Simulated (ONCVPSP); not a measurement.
**Building the ONCV potential for ytterbium (Yb) (Wu-Cohen, scalar-relativistic).**

ONCVPSP 4.0.1 was run on this input:

```
# ATOM AND REFERENCE CONFIGURATION
# atsym  z   nc   nv     iexc    psfile
  Yb 70.00    8    6  -118130      upf
#
#   n    l    f
    1    0    2.00
    2    0    2.00
    2    1    6.00
    3    0    2.00
    3    1    6.00
    3    2   10.00
    4    0    2.00
    4    1    6.00
    4    2   10.00
    4    3   13.00
    5    0    2.00
    5    1    6.00
    5    2    1.00
    6    0    2.00
#
# PSEUDOPOTENTIAL AND OPTIMIZATION
# lmax
    3
#
#   l,   rc,      ep,       ncon, nbas, qcut
    0    2.00    0.00    3    7    7.50
    1    1.80    0.00    4    7    8.90
    2    0.90    0.00    4    8   18.70
    3    1.30    0.00    4    9   11.60
#
# LOCAL POTENTIAL
# lloc, lpopt,  rc(5),   dvloc0
    4    5    0.75    0.00
#
# VANDERBILT-KLEINMAN-BYLANDER PROJECTORs
# l, nproj, debl
    0    2    2.70
    1    2    2.50
    2    2    1.40
    3    1    2.30
#
# MODEL CORE CHARGE
# icmod, fcfact, rcfact
    3    3.50    1.55
#
# LOG DERIVATIVE ANALYSIS
# epsh1, epsh2, depsh
   -8.00    5.00    0.04
#
# OUTPUT GRID
# rlmax, drl
    6.00    0.01
#
# TEST CONFIGURATIONS
# ncnf
    4
# nvcnf
#   n    l    f
    6
    4    2   10.00
    4    3   14.00
    5    0    2.00
    5    1    6.00
    5    2    0.00
    6    0    2.00
#
    6
    4    2   10.00
    4    3   14.00
    5    0    2.00
    5    1    6.00
    5    2    0.00
    6    0    1.00
#
    6
    4    2   10.00
    4    3   14.00
    5    0    2.00
    5    1    6.00
    5    2    0.00
    6    0    0.00
#
    6
    4    2   10.00
    4    3   13.00
    5    0    2.00
    5    1    6.00
    5    2    0.00
    6    0    2.00
#
```

Command:

```bash
oncvpsp.x < Yb.dat > Yb.out
```

The program printed (shortened: citation, most of the input echo, consistency checks and plot data are left out):

```
[... start of the log left out ...]
   2   1       -1.139760       -1.139714     68.08

   3   2       -6.810926       -6.810921    423.82
   4   2       -0.069025        0.370331    423.82

   4   3       -0.353177       -0.352419    229.52

 Testing for highly-localized positive-energy ghosts
       l    <radius>/rc     E Basis Diag.   E Cutoff

Test configuration 0

   n   l     f        eae           eps        diff
   1   0  2.0000-2250.78386526
   2   0  2.0000 -381.55740257
   2   1  6.0000 -336.32703809
   3   0  2.0000  -86.23018982
   3   1  6.0000  -72.59754383
   3   2 10.0000  -55.99303237
   4   0  2.0000  -17.18599440
   4   1  6.0000  -12.70655852
   4   2 10.0000   -6.81054303   -6.81092636   -3.83D-04
   4   3 13.0000   -0.35317391   -0.35317742   -3.51D-06
   5   0  2.0000   -2.18060890   -2.18060794    9.58D-07
   5   1  6.0000   -1.13976980   -1.13975988    9.92D-06
   5   2  1.0000   -0.06907454   -0.06902488    4.97D-05
   6   0  2.0000   -0.16903765   -0.16903511    2.55D-06

    Total energies and differences
      AE_ref= -1.40585534D+04  AE_tst= -1.40585534D+04  dif=  0.00D+00
      PS_ref= -6.09184663D+02  PS_tst= -6.09184663D+02  dif= -7.96D-13
      PSP excitation error=  7.96D-13

Test configuration 1

sratom123: lschfb convergence ERROR n,l,iter=   4   3   2
```

The run stopped because the all-electron bound-state solver failed for one shell.

The run took about 2 s on one core of a shared server CPU.
